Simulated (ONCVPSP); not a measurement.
**Before and after: ONCV potential for francium**

ONCVPSP 4.0.1 input, shortened (lines: element, Z, core and valence counts, functional; n l f; lmax; l rc ep ncon nbas qcut; lloc lpopt rc5 dvloc0; l nproj debl; icmod fcfact rcfact), PBE, scalar-relativistic:

```
  Fr 87.00   13    4        4      upf
    1    0    2.00
    2    0    2.00
    2    1    6.00
    3    0    2.00
    3    1    6.00
    3    2   10.00
    4    0    2.00
    4    1    6.00
    4    2   10.00
    4    3   14.00
    5    0    2.00
    5    1    6.00
    5    2   10.00
    6    0    2.00
    6    1    6.00
    7    0    0.50
    7    1    0.50
    2
    0    2.60    0.00    3    6    5.00
    1    3.05    0.00    5    8    4.50
    2    2.85    0.07    3    6    3.90
    4    5    2.20    3.00
    0    2    1.60
    1    2    1.30
    2    2    2.60
    3    4.00    1.05
```

In the d channel the program set the typed energies aside and used 0.050, 2.650 Ha.

All-electron outer shells of the reference configuration (PBE, scalar-relativistic, ld1.x):

```tsv
shell	level (eV)	outermost node (bohr)	outermost maximum (bohr)
5d	-58.39	0.47	0.90
6s	-29.22	0.88	1.58
6p	-12.95	1.01	1.93
7s	-2.58	2.12	4.47
7p	-0.97	2.79	7.09
```

Change: s: qcut 4.

Cutoffs: the cutoffs (Ha) at which the residual kinetic energy of the hardest occupied pseudo-wave falls to 1 and 0.1 mHa per electron; they do not see the model core or the augmentation charge, which bear on the density cutoff. Errors are all-electron minus pseudo energies relative to the spin-unpolarised reference configuration.

Problem. What does the change do?

Solution. The potential gets softer (8.1 Ha and 9.8 Ha → 6.8 Ha and 8.6 Ha); the errors of the 4 common tests hardly move; the range in which the s phases agree narrows (upper end 4.3 → 3.2); neither file shows a bound ghost. The waves are optimised to have the least kinetic energy above qcut, so the cutoff follows it (qcut²/2 in Ha).

| quantity | base | changed |
| --- | --- | --- |
| cutoff, loose | 8.1 Ha | 6.8 Ha |
| cutoff, tight | 9.8 Ha | 8.6 Ha |
| loose cutoff by channel | s 8.1 Ha, p 6.8 Ha | s 5.8 Ha, p 6.8 Ha |
| bound ghosts | none | none |
| GHOST(+) flags under 300 eV | none | none |
| error for 6s2 6p6 7s1 7p0, meV [ΔE -0.79 eV] | 0.0 | -0.1 |
| error for 6s2 6p6 7s0 7p0, meV [ΔE 3.24 eV] | -0.2 | -0.2 |
| error for 6s2 6p6 7s0.5 7p0, meV [ΔE 0.74 eV] | -0.2 | -0.2 |
| error for 6s2 6p6 6d0.5 7s0.5 7p0, meV [ΔE 0.17 eV] | -1.2 | -1.2 |
| s: phases at 2.63 bohr within 0.05 rad from the reference energy up to (Ha; the scan ends near 5) | 4.3 | 3.2 |
| p: phases at 3.09 bohr within 0.05 rad from the reference energy up to (Ha; the scan ends near 5) | 3.5 | 3.5 |
| d: phases at 2.90 bohr within 0.05 rad from the reference energy up to (Ha; the scan ends near 5) | n/a | n/a |
| rms error of d²Exc/dni dnj with the model core, mHa | 1.76 | 1.40 |

Two timed runs behind this took 4.2 s of wall time each, on one thread (processor not recorded).
